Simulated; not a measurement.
`C[Se][Ge]([Cl])([Cl])[Se]C` → 2 C• + 2 Cl• + Ge• + 6 H• + 2 Se•  (atomization)

Isolated molecules relaxed with PBE0-D4/def2-TZVP; ΔE leaves out vibrations. CBS: MP2 limit from def2 TZ/QZ plus the TZ coupled-cluster correction, frozen cores. This one scheme is used for every species, atoms too. For atomizations the MP2-based limit and the directly extrapolated one differ by several kJ/mol either way, and by 10 to 25 for some Ge, Se and Sn compounds, so smaller differences from it don't rank the levels. Functionals use def2-TZVPP. HSE06 is defined as in plane-wave codes. No spin–orbit coupling; open shells (•) take unrestricted orbitals. Spin–orbit coupling would lower the free atoms: a little for C, Cl; clearly for Ge, Se. For Ge, Se outer-core shells are correlated without core-valence functions, so the limit isn't a true one: a few kJ/mol of doubt a bond, and 10 to 20 or more in all where bonds break to atoms. Scalar relativity is left out up to krypton. Each species was taken in one conformer, which may not be the lowest.

`C[Se][Ge]([Cl])([Cl])[Se]C`:

Z-matrix (Å, degrees):
```
C
Se 1 1.957
H 1 1.088 2 110.0
H 1 1.089 2 105.6 3 -118.7
H 1 1.087 2 110.0 3 122.7
Ge 2 2.321 1 95.6 3 -61.3
Cl 6 2.162 2 110.6 1 56.1
Cl 6 2.162 2 110.7 1 -56.6
Se 6 2.321 2 111.5 1 179.8
C 9 1.957 6 95.6 2 179.8
H 10 1.089 9 105.6 6 180.0
H 10 1.087 9 110.0 6 61.3
H 10 1.087 9 110.0 6 -61.4
```

```
             level  ΔE (kJ/mol)  difference from CCSD(T)/CBS
       LDA (SPW92)       4998.9                        641.1
         r2SCAN-D4       4374.6                         16.8
           PBE0-D4       4367.8                         10.0
              BLYP       4191.6                       -166.2
            r2SCAN       4362.0                          4.2
             HSE06       4326.6                        -31.2
      MP2/def2-SVP       4102.3                       -255.5
    MP2/def2-TZVPP       4328.1                        -29.7
SCS-MP2/def2-TZVPP       4270.8                        -87.0
    CCSD/CBS(def2)       4272.1                        -85.7
       CCSD(T)/CBS       4357.8                            0
```

Largest T1 diagnostic among the species: 0.010.

From r2SCAN to r2SCAN0 (25 % exact exchange), in def2-TZVPP and without D4, ΔE moves by −67.7 kJ/mol: exact exchange takes away binding that semilocal exchange gives to molecules. Leaving LDA and LC-ωPBE aside and taking each functional with its dispersion term where it has one, the values, not all of them listed here, spread over 225.6 kJ/mol, from BHLYP-D4 to PBE-D4. LDA lies +617.0 kJ/mol from PBE without D4, its usual overbinding.

Wall-clock times of runs on species here (13 atoms): BHLYP-D4/def2-TZVPP single point, 3.2 s; LC-wPBE/def2-TZVPP single point, 4.6 s; r2SCAN-D4/def2-TZVPP single point, 4.7 s; PBE-D4/def2-TZVPP single point, 4.9 s; CCSD(T)/def2-TZVPP single point, 23 s; PBE0-D4/def2-TZVP vibrational analysis, 3.4 min. They ran on one NVIDIA H100 GPU, with 4 threads of AMD EPYC 7R13. The hosts and some GPUs were shared with other jobs. The program was a development build.
